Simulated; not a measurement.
Reaction (redistribution): `[OH][Al]([OH])[F]` + `FC(F)(F)C1=CC(C(F)(F)F)=[O+][Ga-]([F])([F])[O]1` → `[OH][Al-]1([F])[O]C(C(F)(F)F)=CC(C(F)(F)F)=[O+]1` + `[OH][Ga]([F])[F]`

Computed with an electronic-structure code on PBE0-D4/def2-TZVP structures; ΔE is electronic, products minus reactants. CCSD(T)/CBS is the MP2 limit (def2-TZVPP, def2-QZVPP) plus CCSD(T) − MP2 in def2-TZVPP, frozen cores. Functionals use def2-TZVPP. B3LYP here is the variant with VWN-RPA as its local correlation; programs differ in this. For Ga outer-core shells are correlated without core-valence functions, which leaves a few kJ/mol of doubt a bond. Scalar relativity is left out up to krypton. Each species was taken in one conformer, which may not be the lowest.

Question: Is it downhill or uphill in electronic energy at CCSD(T)/CBS, and by how much? (Best estimate.)

Answer: The calculation gave: Downhill: ΔE = -17.7 kJ/mol.

Question: What do these levels give: B3LYP-D4, r2SCAN0-D4, BHLYP-D4, r2SCAN, RPA@PBE/def2-TZVPP, HF/def2-QZVPP? (Best estimate.)

Answer: Computed: B3LYP-D4 -21.4, r2SCAN0-D4 -20.2, BHLYP-D4 -18.0, r2SCAN -22.4, RPA@PBE/def2-TZVPP -14.5, HF/def2-QZVPP -18.5 kJ/mol.

Largest T1 diagnostic among the species: 0.015.

At CCSD(T), def2-SVP lies −5.6 kJ/mol from the extrapolated value and def2-TZVPP +3.1 kJ/mol. From PBE to PBE0 (25 % exact exchange), in def2-TZVPP and without D4, ΔE moves by +3.0 kJ/mol.

Wall-clock times of runs on species here (5 to 18 atoms): BHLYP-D4/def2-TZVPP single point (4 runs), 1.4 to 4.8 s each on 2 to 11 threads, plus one NVIDIA H100 GPU for 2 of the runs; CCSD(T)/def2-TZVPP single point (4 runs), 27 s to 1.9 min each on 2 to 11 threads, plus one NVIDIA H100 GPU for 2 of the runs. They ran on AMD EPYC 7R13 or Arm Neoverse V1 (where recorded). Some hosts were shared, and the program was a development build.
